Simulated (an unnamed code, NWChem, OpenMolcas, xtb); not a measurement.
**Group exchange: H2S2 + C3H10Si → SiH3(SH) + C3H8S**

Species: H2S2 `SS`, singlet; C3H10Si `CC(C)[SiH3]`, singlet; SiH3(SH) (sulfanylsilane), singlet; C3H8S (2-propanethiol) `CC(C)S`, singlet. The partners trade SH for SiH3: S–SH and C–SiH3 bonds give way to S–SiH3 and C–SH.

Shapes, held fixed at every level: PBE0-D4/def2-TZVP. Flexible molecules stand in one conformer, not always the lowest. Programs: unnamed code, NWChem 7.3.0, OpenMolcas 26.06, xtb 6.7.1. A level may come from different programs for different species; with the same settings they agree closely. The zero-point and thermal change to 298 K, harmonic and unscaled (PBE0-D4/def2-TZVP), is +1.1 kJ/mol.

| level | kind | ΔH(298 K) (kJ/mol) | less CCSD(T)/CBS estimate |
| --- | --- | --- | --- |
| GFN0-xTB | semi-empirical | -125.0 | -55.9 |
| HF/def2-TZVPP | Hartree–Fock | -73.3 | -4.2 |
| PBE-D4/def2-TZVPP | GGA | -59.7 | +9.4 |
| B3LYP/6-31G* (spherical functions) | global hybrid | -75.3 | -6.2 |
| r2SCAN0-D4/def2-TZVPP | global hybrid | -68.2 | +0.9 |
| B2PLYP/def2-TZVPP | double hybrid | -67.4 | +1.7 |
| MP2/def2-SVP | perturbation theory | -88.9 | -19.8 |
| CCSD(T)/def2-TZVPP | coupled cluster or CI | -71.0 | -1.9 |
| CCSD(T)/CBS estimate | coupled cluster or CI | -69.1 | 0.0 |

The highest level, CCSD(T)/CBS estimate, gives ΔH(298 K) = -69.1 kJ/mol; the levels span -125.0 to -59.7. The column of differences is taken from that level and isn't an error. No measured value is set beside it here. The CBS estimate extrapolates MP2 from def2-TZVPP and def2-QZVPP and adds CCSD(T) − MP2 in the triple-zeta set, cores frozen.

Run times: PBE0-D4/def2-TZVP vibrational analysis in the unnamed code (4 runs, 4 to 14 atoms), 11 s to 2.5 min each on 2 to 4 threads. The times give a sense of scale. Some hosts were shared with other jobs. The unnamed code was a development build.
